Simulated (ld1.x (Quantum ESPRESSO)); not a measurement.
**Plane-wave convergence, PAW potential for Ti**

ld1.x (Quantum ESPRESSO) 7.5 input, shortened:

```
&input
   title='Ti', zed=22., rel=1, dft='PBE', iswitch=3,
   config='[Ar] 3d2 4s0 4p0'
 /
 &inputp
   pseudotype=3, lpaw=.true., tm=.true., lloc=-1, rcloc=2.80,
   nlcc=.false.,
   which_augfun='BESSEL', rmatch_augfun=1.50
 /
6
4S  1  0   0.00   0.00  2.60  2.90  0.0
4S  1  0   0.00   0.50  2.60  2.90  0.0
4P  2  1   0.00   0.00  2.05  2.75  0.0
4P  2  1   0.00   0.05  2.05  2.75  0.0
3D  3  2   2.00   0.00  2.30  2.75  0.0
3D  3  2   0.00  -0.85  2.30  2.75  0.0
 &test
   configts(1)='3d2 4s0 4p0'
 /
```

The pseudo-atom Hamiltonian at the reference potential is diagonalised in spherical Bessel functions j_l(qr) that vanish at 20 bohr, with q² up to the cutoff. All-electron valence levels (Ry): 4s -1.2419, 4p -0.9122, 3d -1.4465.

How do the lowest levels (Ry) of each channel move with the cutoff, and are there ghosts?

```tsv
cutoff (Ry)	s #1	p #1	p #2	d #1	f #1	Σ f·Δε (mRy)
8	-1.2418	-0.9122	-0.3899	-1.4325	-0.2836	27.9
10	-1.2419	-0.9122	-0.3900	-1.4423	-0.2837	8.4
12	-1.2419	-0.9123	-0.3900	-1.4455	-0.2837	2.0
15	-1.2419	-0.9123	-0.3900	-1.4463	-0.2837	0.5
18	-1.2419	-0.9123	-0.3900	-1.4463	-0.2837	0.3
21	-1.2419	-0.9123	-0.3900	-1.4464	-0.2837	0.1
400	-1.2419	-0.9123	-0.3900	-1.4465	-0.2837	0.0
```

Result: no extra level below or beside the all-electron valence levels (s, p, d, f tested); 10 mRy is reached at 10 Ry and 1 mRy at 15 Ry.

Test run stopped at test 4 of 7 (negative rho), 1 before it not solved.

The calculation behind this took 1.4 s of wall time on one thread (processor not recorded).
